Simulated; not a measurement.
All-electron atom: Pu+ in [Rn] 5f6.25 7s0.75 (fractional occupations, a model configuration).

Method: non-relativistic Kohn-Sham, PBE, spin-polarised, spherical densities, point nucleus; open shells are filled with parallel spins first (spin-orbit coupling, left out, can overturn this in heavy ions); relativity is left out, which matters for an element this heavy; computed with a radial shooting solver on a logarithmic mesh with Libxc functionals.

Energy parts (hartree):
total: -27012.9873
kinetic: 27007.6693
electron-nucleus: -64080.9701
Hartree: 10511.5479
exchange-correlation: -451.2344

Orbitals (lengths in bohr, moments of r in powers of bohr; <r^-3> diverges for s and p1/2):
[
 {"orbital": "1s up", "occ.": "1", "eigenvalue (hartree)": "-3860.404", "<r^-3>": "-"},
 {"orbital": "1s down", "occ.": "1", "eigenvalue (hartree)": "-3860.404", "<r^-3>": "-"},
 {"orbital": "2s up", "occ.": "1", "eigenvalue (hartree)": "-672.3806", "<r^-3>": "-"},
 {"orbital": "2s down", "occ.": "1", "eigenvalue (hartree)": "-672.3785", "<r^-3>": "-"},
 {"orbital": "2p up", "occ.": "3", "eigenvalue (hartree)": "-651.0072", "<r^-3>": "30090"},
 {"orbital": "2p down", "occ.": "3", "eigenvalue (hartree)": "-651.0060", "<r^-3>": "30090"},
 {"orbital": "3s up", "occ.": "1", "eigenvalue (hartree)": "-170.5618", "<r^-3>": "-"},
 {"orbital": "3s down", "occ.": "1", "eigenvalue (hartree)": "-170.5295", "<r^-3>": "-"},
 {"orbital": "3p up", "occ.": "3", "eigenvalue (hartree)": "-160.0592", "<r^-3>": "6842"},
 {"orbital": "3p down", "occ.": "3", "eigenvalue (hartree)": "-160.0296", "<r^-3>": "6843"},
 {"orbital": "3d up", "occ.": "5", "eigenvalue (hartree)": "-140.4381", "<r^-3>": "1248"},
 {"orbital": "3d down", "occ.": "5", "eigenvalue (hartree)": "-140.4166", "<r^-3>": "1248"},
 {"orbital": "4s up", "occ.": "1", "eigenvalue (hartree)": "-43.43898", "<r^-3>": "-"},
 {"orbital": "4s down", "occ.": "1", "eigenvalue (hartree)": "-43.42717", "<r^-3>": "-"},
 {"orbital": "4p up", "occ.": "3", "eigenvalue (hartree)": "-38.55604", "<r^-3>": "1784"},
 {"orbital": "4p down", "occ.": "3", "eigenvalue (hartree)": "-38.54334", "<r^-3>": "1783"},
 {"orbital": "4d up", "occ.": "5", "eigenvalue (hartree)": "-29.44383", "<r^-3>": "299.4"},
 {"orbital": "4d down", "occ.": "5", "eigenvalue (hartree)": "-29.42831", "<r^-3>": "299.4"},
 {"orbital": "4f up", "occ.": "7", "eigenvalue (hartree)": "-16.79397", "<r^-3>": "77.91"},
 {"orbital": "4f down", "occ.": "7", "eigenvalue (hartree)": "-16.76896", "<r^-3>": "77.90"},
 {"orbital": "5s up", "occ.": "1", "eigenvalue (hartree)": "-9.50523", "<r^-3>": "-"},
 {"orbital": "5s down", "occ.": "1", "eigenvalue (hartree)": "-9.39121", "<r^-3>": "-"},
 {"orbital": "5p up", "occ.": "3", "eigenvalue (hartree)": "-7.59648", "<r^-3>": "428.6"},
 {"orbital": "5p down", "occ.": "3", "eigenvalue (hartree)": "-7.47572", "<r^-3>": "433.0"},
 {"orbital": "5d up", "occ.": "5", "eigenvalue (hartree)": "-4.25364", "<r^-3>": "59.88"},
 {"orbital": "5d down", "occ.": "5", "eigenvalue (hartree)": "-4.11957", "<r^-3>": "60.62"},
 {"orbital": "5f up", "occ.": "6.25", "eigenvalue (hartree)": "-0.49855", "<r^-3>": "7.668"},
 {"orbital": "5f down", "occ.": "0", "eigenvalue (hartree)": "-0.36630", "<r^-3>": "7.399"},
 {"orbital": "6s up", "occ.": "1", "eigenvalue (hartree)": "-1.48208", "<r^-3>": "-"},
 {"orbital": "6s down", "occ.": "1", "eigenvalue (hartree)": "-1.38279", "<r^-3>": "-"},
 {"orbital": "6p up", "occ.": "3", "eigenvalue (hartree)": "-0.96403", "<r^-3>": "64.15"},
 {"orbital": "6p down", "occ.": "3", "eigenvalue (hartree)": "-0.88394", "<r^-3>": "59.22"},
 {"orbital": "6d up", "occ.": "0", "eigenvalue (hartree)": "-0.27792", "<r^-3>": "3.900"},
 {"orbital": "6d down", "occ.": "0", "eigenvalue (hartree)": "-0.23554", "<r^-3>": "3.434"},
 {"orbital": "7s up", "occ.": "0.75", "eigenvalue (hartree)": "-0.27314", "<r^-3>": "-"},
 {"orbital": "7p up", "occ.": "0", "eigenvalue (hartree)": "-0.18617", "<r^-3>": "6.014"}
]

The highest occupied level is 7s up at -7.433 eV. The configuration is held as typed, so some empty levels lie below it. Summed over all electrons, <r^2> = 76.86 bohr^2, which gives a Langevin (diamagnetic) susceptibility term of -60.9 x 10^-6 cm^3/mol. Spin moment in Bohr magnetons: 7. Virial ratio -V/T = 2.00020.

The run behind this needed 0.32 s on one thread (processor not recorded).
